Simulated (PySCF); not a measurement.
Members of one series of related molecules.

All values: CAM-B3LYP/def2-SVPD (PySCF) at GFN2-xTB geometries, gas phase, one conformer each. Core orbitals are frozen in the response; Δα² is half the sum of the squared differences of the principal polarisabilities.

**Question.** Rank by HOMO energy, highest first.
A. `C=C/C=C\CC(F)(F)F`
B. `C=C/C=C\C(F)=C(F)F`
C. `C=C/C=C\C=N\[H]`
D. `C=C/C=C\COC`
E. `C=C/C=C\C#N`
F. `C=C/C=C\N([SiH3])[SiH3]`

**Answer.** F (-7.17 eV), B (-7.71 eV), D (-7.84 eV), C (-8.07 eV), A (-8.30 eV), E (-8.67 eV).

**Question.** Rank by dipole moment, highest first.
A. `[CH2:1]=[CH:2]/[CH:3]=[CH:4]\[CH2:5][C:6]([F:7])([F:8])[F:9]` with C1–C2–C3–C4 178°, C3–C4–C5–C6 118°
B. `[CH2:1]=[CH:2]/[CH:3]=[CH:4]\[CH2:5][CH3:6]` with C1–C2–C3–C4 179°, C3–C4–C5–C6 -119°
C. `[CH2:1]=[CH:2]/[CH:3]=[CH:4]\[C:5]#[N:6]` with C1–C2–C3–C4 180°
D. `[CH2:1]=[CH:2]/[CH:3]=[CH:4]\[S@@:5]([CH3:6])=[O:7]` with C1–C2–C3–C4 -176°, C3–C4–S5–C6 89°
E. `[CH2:1]=[CH:2]/[CH:3]=[CH:4]\[C:5]([F:6])=[C:7]([F:8])[F:9]` with C1–C2–C3–C4 180°, C3–C4–C5–F6 0°
F. `[CH2:1]=[CH:2]/[CH:3]=[CH:4]\[CH2:5][OH:6]` with C1–C2–C3–C4 179°, C3–C4–C5–O6 176°, C4–C5–O6–H -57°

**Answer.** D (4.51 D), C (4.34 D), A (2.59 D), E (1.80 D), F (1.61 D), B (0.54 D).

**Question.** Rank by polarisability anisotropy Δα, highest first.
A. `[CH2:1]=[CH:2]/[CH:3]=[CH:4]\[CH2:5][CH:6]=[CH2:7]` with C1–C2–C3–C4 -178°, C3–C4–C5–C6 -113°, C4–C5–C6–C7 -116°
B. `[CH2:1]=[CH:2]/[CH:3]=[CH:4]\[CH2:5][OH:6]` with C1–C2–C3–C4 179°, C3–C4–C5–O6 176°, C4–C5–O6–H -57°
C. `[CH2:1]=[CH:2]/[CH:3]=[CH:4]\[CH2:5][CH3:6]` with C1–C2–C3–C4 179°, C3–C4–C5–C6 -119°
D. `[CH2:1]=[CH:2]/[CH:3]=[CH:4]\[C:5]#[N:6]` with C1–C2–C3–C4 180°
E. `[H]/[N:6]=[CH:5]/[CH:4]=[CH:3]\[CH:2]=[CH2:1]` with C1–C2–C3–C4 180°, C3–C4–C5–N6 180°
F. `[CH2:1]=[CH:2]/[CH:3]=[CH:4]\[C:5]([F:6])=[C:7]([F:8])[F:9]` with C1–C2–C3–C4 180°, C3–C4–C5–F6 0°

**Answer.** F (15.24 Å³), E (12.64 Å³), A (12.08 Å³), D (9.23 Å³), C (8.78 Å³), B (8.52 Å³).

All values together:

```
                 SMILES    formula  μ (D)  HOMO (eV)  LUMO (eV)  α (Å³)  Δα (Å³)  electrons  α per electron (Å³)
      C=C/C=C\CC(F)(F)F     C6H7F3   2.59      -8.30      -0.09   11.93     8.59         70                0.170
            C=C/C=C\COC     C6H10O   1.33      -7.84       0.20   12.59     9.61         54                0.233
             C=C/C=C\CO      C5H8O   1.61      -7.97       0.04   10.63     8.52         46                0.231
            C=C/C=C\C#N      C5H5N   4.34      -8.67      -1.09   10.43     9.23         42                0.248
     C=C/C=C\C(F)=C(F)F     C6H5F3   1.80      -7.71      -0.69   13.40    15.24         68                0.197
C=C/C=C\N([SiH3])[SiH3]  C4H11NSi2   0.75      -7.17       0.30   17.16    10.66         70                0.245
           C=C/C=C\CC=C      C7H10   0.17      -7.82       0.20   13.81    12.08         52                0.266
             C=C/C=C\CF      C5H7F   1.93      -8.12      -0.05    9.92     7.95         46                0.216
             C=C/C=C\CC      C6H10   0.54      -7.74       0.41   11.85     8.78         46                0.258
     C=C/C=C\[S@@](C)=O     C5H8OS   4.51      -8.02      -0.48   13.62     8.97         62                0.220
        [H]/N=C/C=C\C=C      C5H7N   2.35      -8.07      -0.69   11.82    12.64         44                0.269
```

Conformers: `[CH2:1]=[CH:2]/[CH:3]=[CH:4]\[CH2:5][C:6]([F:7])([F:8])[F:9]` with C1–C2–C3–C4 178°, C3–C4–C5–C6 118°; `[CH2:1]=[CH:2]/[CH:3]=[CH:4]\[CH2:5][O:6][CH3:7]` with C1–C2–C3–C4 -179°, C3–C4–C5–O6 -179°, C4–C5–O6–C7 -179°; `[CH2:1]=[CH:2]/[CH:3]=[CH:4]\[CH2:5][OH:6]` with C1–C2–C3–C4 179°, C3–C4–C5–O6 176°, C4–C5–O6–H -57°; `[CH2:1]=[CH:2]/[CH:3]=[CH:4]\[C:5]#[N:6]` with C1–C2–C3–C4 180°; `[CH2:1]=[CH:2]/[CH:3]=[CH:4]\[C:5]([F:6])=[C:7]([F:8])[F:9]` with C1–C2–C3–C4 180°, C3–C4–C5–F6 0°; `[CH2:1]=[CH:2]/[CH:3]=[CH:4]\[N:5]([SiH3:6])[SiH3:7]` with C1–C2–C3–C4 175°; `[CH2:1]=[CH:2]/[CH:3]=[CH:4]\[CH2:5][CH:6]=[CH2:7]` with C1–C2–C3–C4 -178°, C3–C4–C5–C6 -113°, C4–C5–C6–C7 -116°; `[CH2:1]=[CH:2]/[CH:3]=[CH:4]\[CH2:5][F:6]` with C1–C2–C3–C4 180°, C3–C4–C5–F6 -179°; `[CH2:1]=[CH:2]/[CH:3]=[CH:4]\[CH2:5][CH3:6]` with C1–C2–C3–C4 179°, C3–C4–C5–C6 -119°; `[CH2:1]=[CH:2]/[CH:3]=[CH:4]\[S@@:5]([CH3:6])=[O:7]` with C1–C2–C3–C4 -176°, C3–C4–S5–C6 89°; `[H]/[N:6]=[CH:5]/[CH:4]=[CH:3]\[CH:2]=[CH2:1]` with C1–C2–C3–C4 180°, C3–C4–C5–N6 180°.

**Question.** How closely does the mean polarisability follow the number of electrons in this set?

**Answer.** The correlation coefficient is 0.70; α per electron runs from 0.170 to 0.269 Å³.

Timing: 11 timed runs behind this (TDDFT CAM-B3LYP/def2-SVPD; inputs of 11 to 18 atoms) took 17 to 81 s of wall time each (median 38 s), on one thread (processor not recorded).
